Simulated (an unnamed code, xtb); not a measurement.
## Ligand exchange: C2HBrF2 + NaCl → C2HClF2 + NaBr

Species: C2HBrF2 `F/C=C(\F)Br`, singlet; NaCl, singlet; C2HClF2 `F/C=C(\F)Cl`, singlet; NaBr, singlet. The partners trade Br for Cl: C–Br and Na–Cl bonds give way to C–Cl and Na–Br.

Shapes, held fixed at every level: PBE0-D4/def2-TZVP. Programs: unnamed code, xtb 6.7.1. Electronic energies: no zero-point or thermal term.

```json
{"level": "GFN1-xTB", "kind": "semi-empirical", "ΔE (kJ/mol)": "+85.9", "less CCSD(T)/def2-TZVPP": "+104.9"}
{"level": "HF/def2-TZVPP", "kind": "Hartree–Fock", "ΔE (kJ/mol)": "-30.8", "less CCSD(T)/def2-TZVPP": "-11.8"}
{"level": "PBE-D4/def2-TZVPP", "kind": "GGA", "ΔE (kJ/mol)": "-20.1", "less CCSD(T)/def2-TZVPP": "-1.1"}
{"level": "PBE0-D4/def2-TZVPP", "kind": "global hybrid", "ΔE (kJ/mol)": "-23.7", "less CCSD(T)/def2-TZVPP": "-4.7"}
{"level": "wB97X-V/def2-TZVPP", "kind": "range-separated hybrid", "ΔE (kJ/mol)": "-22.2", "less CCSD(T)/def2-TZVPP": "-3.2"}
{"level": "B2PLYP/def2-TZVPP", "kind": "double hybrid", "ΔE (kJ/mol)": "-20.7", "less CCSD(T)/def2-TZVPP": "-1.7"}
{"level": "MP2/def2-TZVPP", "kind": "perturbation theory", "ΔE (kJ/mol)": "-17.4", "less CCSD(T)/def2-TZVPP": "+1.6"}
{"level": "CCSD/def2-TZVPP", "kind": "coupled cluster or CI", "ΔE (kJ/mol)": "-19.6", "less CCSD(T)/def2-TZVPP": "-0.6"}
{"level": "CCSD(T)/def2-TZVPP", "kind": "coupled cluster or CI", "ΔE (kJ/mol)": "-19.0", "less CCSD(T)/def2-TZVPP": "0.0"}
```

The highest level, CCSD(T)/def2-TZVPP, gives ΔE = -19.0 kJ/mol; the levels span -30.8 to +85.9. They disagree on the sign: 1 of 9 are positive. GFN1-xTB strays far from the other rows. The column of differences is taken from that level and isn't an error. No measured value is set beside it here. Relativity is left out for Br. Outer-core shells of Br, Na are correlated in most correlated rows, in sets that cover them unevenly.

Timing: 34 timed runs behind this, on 1 to 2 threads of various AMD EPYC and Intel Xeon processors (where recorded). For example: CCSD(T)/def2-TZVPP single point in the unnamed code (4 runs, 2 to 6 atoms), 0.55 s to 4.1 min each on 2 threads. Some hosts were shared, and the unnamed code was a development build.
